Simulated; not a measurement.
Q: The table gives one normalised radial function P(r) = r R(r) of Db in [Hg] 5f14 6p5 6d3 7s2 7d1 (r in bohr). Calculated with a radial shooting solver on a logarithmic mesh with Libxc functionals: scalar-relativistic Kohn-Sham, BP86, spin-polarised, spherical densities, finite nucleus; open shells are filled with parallel spins first (spin-orbit coupling, left out, can overturn this in heavy ions); Fermi nuclear charge, rms radius 5.96 fm (estimated from 0.836 A^(1/3) + 0.57 fm).

r	P
0.0004769	0.0013
0.0006781	0.0023
0.0009642	0.0039
0.001371	0.0067
0.001965	0.0116
0.002794	0.0196
0.003973	0.0329
0.005649	0.0538
0.008033	0.0850
0.01142	0.1269
0.01637	0.1735
0.02328	0.1999
0.0331	0.1653
0.04707	0.0296
0.06692	-0.1748
0.09516	-0.2681
0.1364	-0.0341
0.1939	0.3321
0.2758	0.2236
0.3921	-0.3734
0.5575	-0.4470
0.7928	0.3508
1.127	0.9832
1.616	0.8231
2.297	0.3564
3.267	0.0812
4.645	0.0082
6.605	0.0003
9.391	0.0000
13.46	0.0000
19.14	0.0000
27.22	0.0000

Which n and l does it have? It may be an empty orbital.

A: n = 6, l = 1: the number of nodes gives n - l - 1 = 4, the rise at small r (about r^(l+1), flatter next to the nucleus through relativity) gives l, and the extent must fit the shell. The curve is that of 6p down; the table hardly tells the two spins apart. 6p down: eigenvalue -43.554 eV, 4 radial nodes at r = 0.0497, 0.141, 0.317, 0.694 bohr, <r> = 1.39 bohr, 90 % of the charge inside 2.00 bohr.

Time and hardware: the calculation behind this took 0.44 s of wall time on one thread (processor not recorded).
